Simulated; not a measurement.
Task: Valence configurations of neutral polonium. Method: Dirac Kohn-Sham, PBEsol, spin-unpolarised, spherical densities, finite nucleus; open shells fill j = l - 1/2 first; Fermi nuclear charge, rms radius 5.5628 fm; computed with a radial shooting solver on a logarithmic mesh with Libxc functionals. Order these by energy: [Xe] 4f14 5d10 6p6; [Xe] 4f14 5d10 6s1 6p5; [Hg] 6p4; [Xe] 4f14 5d9 6s2 6p5; [Xe] 4f12 5d10 6s2 6p6; [Xe] 4f13 5d10 6s1 6p6; [Xe] 4f13.5 5d9.5 6s2 6p5; [Xe] 4f14 5d10 6s0.5 6p5.5; [Xe] 4f14 5d10 6s1.5 6p4.5; [Xe] 4f13 5d10 6s2 6p5.

Result: From the lowest, in eV above it: [Hg] 6p4 0.000; [Xe] 4f14 5d10 6s1.5 6p4.5 5.912; [Xe] 4f14 5d10 6s1 6p5 11.931; [Xe] 4f14 5d10 6s0.5 6p5.5 18.055; [Xe] 4f14 5d10 6p6 24.278; [Xe] 4f14 5d9 6s2 6p5 28.158; [Xe] 4f13.5 5d9.5 6s2 6p5 99.683; [Xe] 4f13 5d10 6s2 6p5 174.33; [Xe] 4f13 5d10 6s1 6p6 187.49; [Xe] 4f12 5d10 6s2 6p6 368.75. NIST lists [Hg] 6p4 as the ground configuration; this level of theory agrees among the configurations tried. The energies are those of spherical spin-averaged densities, not of single terms.

Timing: 10 timed runs behind this took 0.16 to 0.17 s of wall time each (median 0.17 s), on one thread of Arm Neoverse V2. The hosts were shared with other jobs.
